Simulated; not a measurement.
Spin states of [AlH]+, started from a rough parent molecule geometry. Each multiplicity (2, 4) was relaxed separately from this start (or a copy with other small noise):

```xyz
2

Al     0.4427     0.1486    -0.6334
H     -0.4427    -0.1486     0.6334
```

Charge 1. Energies are electronic, without zero-point terms. Only these multiplicities were tried. The multiplicity alone is fixed; the spatial state is the one that the search reached.

Results with r2SCAN/def2-TZVP (unrestricted):

```json
[
 {"state": "doublet", "ΔE (kcal/mol)": "0.0", "<S²>": "0.76", "point group": "C∞v", "bonding": "same bonds", "Hessian": "minimum"},
 {"state": "quartet", "ΔE (kcal/mol)": "116.3", "<S²>": "3.75", "point group": "C∞v", "bonding": "complex of Al + H (closest contact Al···H 2.4 Å, total charge +1)", "Hessian": "minimum"}
]
```

- doublet: Bond lengths (Å): Al1–H2 1.613.
- quartet: Shortest distance (Å): Al1···H2 2.39.

quartet: Which piece holds the charge and spin is not read from the run.
